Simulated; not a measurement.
`SS[SiH]1CO1` + `CSS` → `S[SiH]1CO1` + `CSSS`  (formal exchange of groups at the Si–S bond)

Program: an electronic-structure code. Geometries: PBE0-D4/def2-TZVP. ΔE: electronic, gas phase. CCSD(T)/CBS adds triple-zeta CCSD(T) − MP2 to the extrapolated MP2 energy (def2 sets, frozen cores). Functionals use def2-TZVPP. One conformer a species, not always the lowest.

**Question.** Is it downhill or uphill in electronic energy at CCSD(T)/CBS, and by how much? (An estimate is asked.)

**Answer.** The calculation gave: Downhill: ΔE = -0.23 eV.

**Question.** What do these levels give: PBE-D4, B97M-V, r2SCAN0-D4, r2SCAN0, BHLYP, CAM-B3LYP, RPA@PBE/def2-TZVPP, CCSD(T)/def2-SVP, MP2/def2-TZVPP, MP2/def2-QZVPP, SCS-MP2/def2-QZVPP, HF/CBS(def2)? (Best estimate.)

**Answer.** Computed: PBE-D4 -0.29, B97M-V -0.26, r2SCAN0-D4 -0.25, r2SCAN0 -0.26, BHLYP -0.22, CAM-B3LYP -0.23, RPA@PBE/def2-TZVPP -0.18, CCSD(T)/def2-SVP -0.18, MP2/def2-TZVPP -0.23, MP2/def2-QZVPP -0.24, SCS-MP2/def2-QZVPP -0.22, HF/CBS(def2) -0.18 eV.

**Question.** What do rigid-rotor, harmonic-oscillator terms from PBE0-D4/def2-TZVP frequencies (298.15 K, 1 bar) make of the CCSD(T)/CBS value? (Estimate.)

**Answer.** The calculation gave: ΔZPE = -0.01 eV, ΔH = -0.23 eV, ΔS = 6 J/(mol·K), ΔG = -0.25 eV.

Largest T1 diagnostic among the species: 0.014.

From PBE to PBE0 (25 % exact exchange), in def2-TZVPP and without D4, ΔE moves by +0.04 eV. In def2-TZVPP, CCSD(T) changes the Hartree–Fock value by −0.04 eV (the triples alone add −0.01 eV) and MP2 changes it by −0.06 eV. At CCSD(T), def2-SVP lies +0.05 eV from the extrapolated value and def2-TZVPP +0.02 eV.

Wall times of runs on species here (7 to 9 atoms): CCSD(T)/def2-SVP single point (4 runs), 1 to 4.3 s each; r2SCAN0-D4/def2-TZVPP single point (4 runs), 3.8 to 7.5 s each; MP2/def2-QZVPP single point (4 runs), 11 to 24 s each; PBE0-D4/def2-TZVP vibrational analysis (4 runs), 57 s to 2.8 min each. They ran on 2 to 4 threads of Arm Neoverse V1 or Arm Neoverse V2 (where recorded). Some hosts were shared, and the program was a development build.
